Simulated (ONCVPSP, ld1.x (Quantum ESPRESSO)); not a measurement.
Hardness and transferability of assorted potentials

Generated with ld1.x 7.5 (TM, RRKJ, ultrasoft, PAW), atompaw 4.2 or ONCVPSP 4.0.1. The cutoff is in Ry: for ld1.x and atompaw files where the sum of valence levels is converged to 10 mRy in a Bessel basis, for ONCV files where the hardest occupied wave has 1 mHa per electron of residual kinetic energy. The error is the largest all-electron minus pseudo excitation energy over each file’s own test configurations (ionisations up to +4, promotions, holes and added fractions of an electron), all of which were solved. The labels leave out finer settings (local radius, basis sizes, second energies), which also bear on the numbers. Spin-polarised tests are not counted. The rows are a selection from randomly drawn settings: files with unsolved tests, undetermined cutoffs or missed reference levels are left out.

A true bound ghost makes a file unfit for plane-wave use even where its test errors are small: the radial tests pick states by their node count and pass the ghost by.

```tsv
element	potential	cutoff (Ry)	largest error (meV)	bound ghosts
N	ONCV, PBE, scalar-relativistic, rc 0.90/2.10 (sp), local smoothed, core correction yes, reference 2s2 2p1.5, qcut 7.8/5.3, projectors 1/2	60	+1380	none
F	TM, PBE, non-relativistic, rc 0.60/1.50/1.15 (spd), local p, core correction yes, reference 2s2 2p4.5	180	+629	none
F	ONCV, PBE, scalar-relativistic, rc 0.85/0.90/0.75 (spd), local smoothed, core correction no, reference 2s2 2p5, qcut 9.3/9.4/14.6, projectors 3/2/3	273	+267	none
Fe	ONCV, PW91, scalar-relativistic, rc 1.55/1.10/1.50 (spd), local smoothed, core correction yes, reference 3s2 3p6 3d6 4s2, qcut 7.3/14.8/10.5, projectors 2/2/1	92	-517	none
Ge	ONCV, PBE, scalar-relativistic, rc 1.45/2.35/1.05 (spd), local smoothed, core correction no, reference 3d10 4s2 4p2, qcut 4/4/14.3, projectors 3/1/3	173	+8.7	s
Pu	TM, Wu–Cohen, scalar-relativistic, rc 1.70/1.75/2.75/1.75 (spdf), local smoothed, core correction yes, reference 5f6 6s2 6p6 6d0 7s0 7p0	100	-54	none
```

(1) Fill in the row for Ir: ONCV, LDA (Perdew-Wang 92), scalar-relativistic, rc 1.50/1.55/2.00 (spd), local smoothed, core correction no, reference 5s2 5p6 5d7 6s2, qcut 8.3/6.9/6.5, projectors 3/1/1.

(2) Fill in the row for Cs: ONCV, LDA (Perdew-Zunger), scalar-relativistic, rc 2.50/2.85/2.85 (spd), local smoothed, core correction yes, reference 5s2 5p6 6s1, qcut 5.2/6.1/2.8, projectors 2/3/2.

(3) Fill in the row for Fr: TM, LDA (PZ), scalar-relativistic, rc 3.20/4.15/4.20 (spd), local smoothed, core correction no, reference 6d0 7s1 7p0.

Answers

(1) cutoff 57 Ry, largest error +151 meV, bound ghosts: none.

(2) cutoff 17 Ry, largest error -12 meV, bound ghosts: none.

(3) cutoff 6 Ry, largest error +105 meV, bound ghosts: s, p.

Time and hardware: 9 timed runs behind this took 1.5 to 6.4 s of wall time each (median 5.4 s), on one thread (processor not recorded).
